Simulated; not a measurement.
Reactions of CH7BFNSi, SMILES `NC[SiH2]BF`.

Computed with an electronic-structure code on PBE0-D4/def2-TZVP structures; ΔE is electronic, products minus reactants. CCSD(T)/CBS is the MP2 limit (def2-TZVPP, def2-QZVPP) plus CCSD(T) − MP2 in def2-TZVPP, frozen cores. This one scheme is used for every species. DFT in def2-TZVPP. For Ge outer-core shells are correlated without core-valence functions, which leaves a few kJ/mol of doubt a bond. Scalar relativity is left out up to krypton. Each species was taken in one conformer, which may not be the lowest.

```csv
reaction,CCSD(T)/CBS(def2) (kJ/mol)
`NC[SiH2]BF` + `C#CS` → `C#CSCN` + `FB[SiH3]`,?
`NC[SiH2]BF` + `CC(=O)O` → `CC(=O)OBF` + `NC[SiH3]`,-145
`NC[SiH2]BF` + GeH₄ → `NC[SiH2][GeH3]` + `BF`,-48
`NC[SiH2]BF` + `N#CO` → `N#COCN` + `FB[SiH3]`,?
`NC[SiH2]BF` + `C=N` → `C=NBF` + `NC[SiH3]`,-117
`NC[SiH2]BF` + `[NH2][AlH2]` → `NC[SiH2][NH][AlH2]` + `BF`,?
`NC[SiH2]BF` + `N[SiH3]` → `FBN[SiH3]` + `NC[SiH3]`,-165
`NC[SiH2]BF` + `C#C` → `C#C[SiH2]CN` + `BF`,-72
`NC[SiH2]BF` + `C=C(N)[SiH3]` → `C=C([SiH3])NBF` + `NC[SiH3]`,-168
```

(1) Fill in the missing values. (An estimate is asked.)

Largest T1 diagnostic: 0.015, for `CC(=O)OBF`.

Results:

(1) Computed: `NC[SiH2]BF` + `C#CS` → `C#CSCN` + `FB[SiH3]`: -1.0 kJ/mol; `NC[SiH2]BF` + `N#CO` → `N#COCN` + `FB[SiH3]`: +16.9 kJ/mol; `NC[SiH2]BF` + `[NH2][AlH2]` → `NC[SiH2][NH][AlH2]` + `BF`: -86.5 kJ/mol.

Wall-clock times of runs on species here (4 to 14 atoms): PBE0-D4/def2-TZVPP single point (22 runs), 0.3 to 5.5 s each; PBE0-D4/def2-TZVP vibrational analysis (17 runs), 2.1 s to 4.3 min each. They ran on 2 to 4 threads of various AMD EPYC, Arm Neoverse and Intel Xeon processors (where recorded). Some hosts were shared, and the program was a development build.
